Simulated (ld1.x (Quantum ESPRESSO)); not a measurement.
# Pseudopotential generation for Np (Z = 93): ultrasoft, LDA (PZ), scalar-relativistic.

```json
{
 "Element": "Np",
 "Generator": "ld1.x (Quantum ESPRESSO) 7.5",
 "Type": "ultrasoft",
 "Functional": "LDA (PZ)",
 "Relativity": "scalar-relativistic",
 "Frozen core": "[Xe] 4f14 5d10",
 "Valence charge": "15",
 "Reference configuration": "5f4 6s2 6p6 6d1 7s1.5 7p0 (charge +0.5)",
 "Partial waves": "6s (bound): rcut 1.80, rcutus 2.05 bohr; 7s (bound): rcut 1.80, rcutus 2.05 bohr; 6p (bound): rcut 2.45, rcutus 3.35 bohr; 7p (bound, empty): rcut 2.45, rcutus 3.35 bohr; 6d (bound): rcut 2.00, rcutus 2.75 bohr; 6d channel at 1.45 Ry: rcut 2.00, rcutus 2.75 bohr; 5f (bound): rcut 1.45, rcutus 1.60 bohr; 5f channel at -0.05 Ry: rcut 1.45, rcutus 1.60 bohr",
 "Local potential": "all-electron potential smoothed inside 2.26 bohr (lloc = -1)",
 "Core correction": "Bessel-smoothed model core inside 1.05 bohr",
 "Augmentation charge": "PSQ, inside the norm-conserving radii"
}
```

All-electron outer shells of the reference configuration (LDA (PZ), scalar-relativistic, ld1.x):

| shell | level (eV) | outermost node (bohr) | outermost maximum (bohr) |
| --- | --- | --- | --- |
| 5p | -220.29 | 0.40 | 0.69 |
| 5d | -107.65 | 0.42 | 0.78 |
| 6s | -53.17 | 0.76 | 1.31 |
| 6p | -27.11 | 0.87 | 1.58 |
| 5f | -7.39 | 0.43 | 1.02 |
| 7s | -7.03 | 1.71 | 3.34 |
| 6d | -5.16 | 1.05 | 2.35 |
| 7p | -3.28 | 2.16 | 4.56 |

Problem. Does the generator finish with these settings?

Solution. Yes, a potential is produced and its reference levels are reproduced.

Problem. Is the overlap operator S = 1 + Σ q|β⟩⟨β| positive definite (Bessel basis up to 400 Ry)?

Solution. No: its lowest eigenvalue is -0.302, in the p channel, so the generalised eigenproblem breaks down once the basis is large enough.

Its largest configuration-test error is +1.6 meV (5f4 6s2 6p6 6d1 7s2 7p0). Test run stopped at test 2 of 9 (negative rho).

The ghost test of this file was not conclusive. Its overlap operator is not positive definite in a basis up to 400 Ry (lowest eigenvalue p -0.30), so the file is unfit for use: the generalised eigenproblem breaks down once the basis is large enough, and its test numbers describe a broken file.

Run time: the calculation behind this took 1.8 s of wall time on one thread (processor not recorded).
